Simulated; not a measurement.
Species: C2+. Configuration: [He] 2s2.

Calculated with a radial shooting solver on a logarithmic mesh with Libxc functionals: non-relativistic Kohn-Sham, PBE, spin-polarised, spherical densities, point nucleus.

Energy parts (Ry):
part                      energy
total                  -72.92217
kinetic                 72.75239
electron-nucleus      -161.02479
Hartree                 24.07087
exchange-correlation    -8.72066

Orbitals (lengths in bohr, moments of r in powers of bohr; r(max) is where P^2 peaks):
orbital  occ.  eigenvalue (Ry)  r(max)     <r>  <1/r>
1s          2        -22.66841  0.1741  0.2703  5.649
2s          2         -2.96647   1.126   1.362  1.060

The highest occupied level is 2s at -40.361 eV. The electron density at the nucleus is 130.7 e/bohr^3. The density falls to 0.001 e/bohr^3 at r = 2.79 bohr. For comparison, the ionisation energy in NIST's Atomic Spectra Database is 47.888 eV (measured). In exact Kohn-Sham theory the highest level is minus the ionisation energy, but local and semilocal functionals leave it too shallow, through self-interaction and a potential that decays too fast; potentials with the right tail come closer. Virial ratio -V/T = 2.00233.

The run behind this took 0.04 s on one thread of Arm Neoverse V2. The host was shared, so the time is rough.
